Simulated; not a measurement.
Results at the PBE0-D4/def2-TZVP geometry: LUMO energy (PBE0/def2-TZVPP) 0.40 eV; LUMO energy (PBE/def2-TZVPP) -0.46 eV; HOMO–LUMO gap (B3LYP/def2-TZVPP) 8.16 eV.

Each molecule was computed in one conformer, which needn't be the lowest.

(1) Which molecule gave them?
A. `O[SiH](O)N[SiH2]F`
B. `[OH][GeH2][NH][SiH](O)O`
C. `C[SiH](O)[SiH2]O`
D. `O[SiH](Cl)[SiH](Cl)Cl`

Answers

(1) A. The others give `C[SiH](O)[SiH2]O`: -0.60, -1.45, 6.57; `O[SiH](Cl)[SiH](Cl)Cl`: -0.99, -1.82, 6.78; `[OH][GeH2][NH][SiH](O)O`: 0.30, -0.59, 7.51.

B3LYP here is the variant with VWN-RPA as its local correlation; programs differ in this.

Wall times of runs on species here: PBE0-D4/def2-TZVP relaxation (4 runs), 31 to 74 s each. They ran on 2 to 4 threads of AMD EPYC 7R13 or Arm Neoverse V2, plus one NVIDIA H100 GPU for 3 of the runs. Shared hosts and GPUs; development build.
